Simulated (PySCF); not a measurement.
These 2 structures share the formula C8H12O3. Method used: PBE0-D3(BJ)/def2-SVP geometry optimisation, gas phase in PySCF. Energies are electronic, without zero-point or thermal terms, for one conformer each. No frequencies were run at this level. Point groups hold within 0.08 Å.

Question: Rank from lowest to highest electronic energy at this level (kcal/mol).
A. `[CH2:1]=[C:2]1[C@@H:3]([C:4](=[O:5])[O:6][CH3:7])[CH2:8][C@@H:9]1[O:10][CH3:11]` with C2–C3–C4–O5 85°, C3–C4–O6–C7 176°, C8–C9–O10–C11 79°, C1–C2–C3–C4 92°, C2–C3–C8–C9 -16°, C3–C8–C9–O10 135°, C1–C2–C9–C8 154°
B. `[CH3:1][C@@:2]1([O:3][CH:4]=[O:5])[CH2:6][C@@H:7]2[CH2:8][CH2:9][C@H:10]1[O:11]2` with C1–C2–O3–C4 -69°, C2–O3–C4–O5 -3°

Answer: B (0.0), A (40.3).

As drawn, the higher has a four-membered ring and a C=C bond outside aromatic rings, which the lower lacks.

| SMILES | E (Eh) | E rel (kcal/mol) | dipole (D) | point group | A, B, C (MHz) |
| --- | --- | --- | --- | --- | --- |
| C[C@@]1(OC=O)C[C@@H]2CC[C@H]1O2 | -536.77140 | 0.0 | 2.39 | C1 | 1977, 1024, 898.5 |
| C=C1[C@@H](C(=O)OC)C[C@@H]1OC | -536.70713 | 40.3 | 0.81 | C1 | 2405, 613.0, 541.2 |

Timing: of two timed runs behind this (PBE0-D3(BJ)/def2-SVP geometry optimisation; inputs of 23 atoms), the shorter needed 4.8 min of wall time and the longer 4.9 min, on 1 to 2 threads of Intel Xeon at 2.7 GHz (where recorded). Some hosts were shared with other jobs, which can slow a run.
